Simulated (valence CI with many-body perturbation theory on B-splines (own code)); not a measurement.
# At19+: E2, M1 decay

Method: configuration interaction combined with many-body perturbation theory (CI+MBPT): six valence electrons over a frozen Dirac-Fock core [Kr] 4d10 4f14, radial functions for each j: 9 s, 9 p, 8 d, 6 f, 3 g, 1 h, with the one-electron correlation potential Σ1, the two-electron term Σ2, the three-electron term Σ3, Breit, model QED; selected CI, second order for the rest, scaled by the run's own slope (own B-spline code, finite nucleus).

No measured levels were compared; by estimate levels hold to about 250 cm⁻¹ or 0.2 % of their energy and the worst to 1 %, as in measured heavy ions of charge 2 to 7. The list stops below the first excitations out of the core.

Lines 1 to 7 of 7 in falling wavelength, among levels below 613590 cm⁻¹, chosen from the decays that carry over 1 % of a level's rate. Wavelengths and rates use the calculated energies, so an error of 600 cm⁻¹ moves a line at 2775 Å by 1.7 % and its rate by three times that or more. Electric multipoles are in the length gauge, E1 and E2 with the static RPA response of the core. Weak lines are less certain than strong ones. Lines between different terms over intervals too small for the method are left out, as are lines whose strength nearly cancels.

Levels are named by their leading jj configuration (3d3/2^4 stands for four electrons in 3d with j = 3/2), which in mixed levels can hold well under half, so a name can repeat and another be missing.

```
λ vac (Å)                       Upper                       Lower  Type   A (s⁻¹)  Branch %
     2775  (5s^2 5p1/2^2 5p3/2^2) J=0  (5s^2 5p1/2^2 5p3/2^2) J=2    E2  2.66e+00     100.0
    390.1    (5s^2 5p1/2 5p3/2^3) J=1  (5s^2 5p1/2^2 5p3/2^2) J=0    M1  1.14e+05      21.9
    363.8    (5s^2 5p1/2 5p3/2^3) J=2  (5s^2 5p1/2^2 5p3/2^2) J=0    E2  5.97e+03       2.1
    342.1    (5s^2 5p1/2 5p3/2^3) J=1  (5s^2 5p1/2^2 5p3/2^2) J=2    M1  3.84e+05      74.0
    342.1    (5s^2 5p1/2 5p3/2^3) J=1  (5s^2 5p1/2^2 5p3/2^2) J=2    E2  2.15e+04       4.1
    321.6    (5s^2 5p1/2 5p3/2^3) J=2  (5s^2 5p1/2^2 5p3/2^2) J=2    M1  2.45e+05      85.3
    321.6    (5s^2 5p1/2 5p3/2^3) J=2  (5s^2 5p1/2^2 5p3/2^2) J=2    E2  3.62e+04      12.6
```

Cost: the run behind this needed 5 min (wall time) on one thread of Intel Xeon at 2.3 GHz. The host was shared, so the time is rough.
